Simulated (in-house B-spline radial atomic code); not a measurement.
**RPA and G0W0 on wB97X: Mc4+**

Configuration [Rn] 5f14 6d10 7s1, highest spin, mean-field start wB97X. Computed with an all-electron radial atomic-structure program (B-spline basis): all electrons, scalar-relativistic (spin-free one-electron X2C), finite nucleus, each spin shell either full or empty, empty states to l = 9 with an (l + 1/2)⁻⁴ tail; G0W0 by contour deformation at full frequency.

The configuration is carried over from the isoelectronic series.

Without the two-electron picture change, the correlation of inner shells comes somewhat too large for so heavy an element.

RPA overbinds a lone outer s electron by self-correlation, and G0W0 tends to as well.

Command:
```bash
python run_gw.py task.json out
```
Settings (radii: box in bohr, nucleus in fm):
```
Z                        115
electrons                111
configuration            [Rn] 5f14 6d10 7s1
hamiltonian              x2c
method                   wb97x
lmax                     9
rms_radius               6.10357
spin_polarised           True
box_radius               11.96
intervals                66
```

Time taken, with all properties: 25 s on 1 thread of Arm Neoverse N1, on a shared host.

Energies (hartree):

| term | value |
| --- | --- |
| mean-field total | -50567.69151 |
| Hartree-Fock functional on these orbitals | -50546.82685 |
| direct second order | -12.198 |
| second-order exchange | 2.9249 |
| SOSEX correction | 2.793 |

Q: What is the RPA correlation energy, and what remains with SOSEX?

A: RPA gives -10.89 hartree (-2.67 eV per electron); RPA + SOSEX gives -8.0972, and the second-order doubles -9.2727 hartree (no singles). RPA lacks exchange-type terms and so overcorrelates at short range.

Quasi-particle levels (eV):

| level | occupied | mean field | Σx - vxc | Σc | QP weight | G0W0 |
| --- | --- | --- | --- | --- | --- | --- |
| 7s up | yes | -57.87 | -0.76 | ? | ? | ? |
| 6d down | yes | -63.69 | -2.34 | -0.83 | 0.956 | -66.86 |
| 6d up | yes | -64.16 | -2.81 | -0.53 | 0.941 | -67.50 |
| 7s down | no | -49.09 | 3.24 | -2.66 | 0.967 | -48.51 |

G0W0 = mean field + (Σx - vxc) + Σc, with Σc (partial-wave tail included) taken at the quasi-particle energy. Only the outer levels were computed. Levels of low weight are left out.

Q: Where does G0W0 put 7s up?

A: At -60.34 eV, with Σc = -1.71 eV and a quasi-particle weight of 0.965.
